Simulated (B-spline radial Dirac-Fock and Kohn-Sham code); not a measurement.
**Auger decay of the N4 hole in Ac⁴⁺**

System: the Ac⁴⁺ ion, configuration [Xe] 4f14 5d10 6s2 6p5.

The run's input, task.json:

```json
{"items": [{
  "Z": 89,
  "q": 4,
  "cfg": [[1, 0, 2], [2, 0, 2], [2, 1, 6], [3, 0, 2], [3, 1, 6], [3, 2, 10], [4, 0, 2], [4, 1, 6], [4, 2, 10], [4, 3, 14], [5, 0, 2], [5, 1, 6], [5, 2, 10], [6, 0, 2], [6, 1, 5]],
  "A": 227,
  "rrms": 5.6697,
  "do": ["binding", "quiet", "decay"],
  "holes": ["K", "L1", "L2", "L3", "M1", "M2", "M3", "M4", "M5", "N1", "N2", "N3", "N4", "N5", "N6", "N7"]
}]}
```

Run with: `python xray_run.py task.json out`

Model: independent-particle rates on relativistic LDA orbitals of the hole state (multipoles up to L = 3, Coulomb Auger matrix elements, transition energies from Dirac-Fock). Program: a radial finite-basis atomic code. Kinetic energies are configuration averages from the vacuum level; the two-hole energies are estimated from single-hole states.

```csv
transition,kinetic energy (eV),width (meV),share (%)
N4-N6O1,13.62,736,12.6
N4-N7O1,22.23,57.6,1.0
N4-N6O2,75.14,636,10.9
N4-N7O2,83.52,104,1.8
N4-N6O3,–,816,14.0
N4-N7O3,–,52.0,0.9
N4-N6O4,213.2,782,13.4
N4-N6O5,219.7,821,14.1
N4-N7O4,221.6,847,14.5
N4-N7O5,228.4,36.1,0.6
N4-O1O4,253.3,76.4,1.3
N4-N6P1,266.2,147,2.5
N4-N6P2,286.4,93.4,1.6
N4-N6P3,294.9,115,2.0
N4-O2O4,315.8,49.9,0.9
N4-O3O4,–,105,1.8
N4-O4O4,449.5,64.6,1.1
N4-O4O5,455.6,127,2.2
```

A dash stands for an energy that rests on an unreliable hole state.

Coster-Kronig rates are the weakest part of this model and often come out 1.5 to 2.5 times too large. The listed channels hold 97 % of the non-radiative rate. Summed by principal shells, of 5.83 eV in all: NNO 83.9 %, NOO 8.8 %, NNP 6.5 %, NOP 0.8 %.

Values without a named source are computed, but for edge energies of neutral atoms, which are taken from tables.
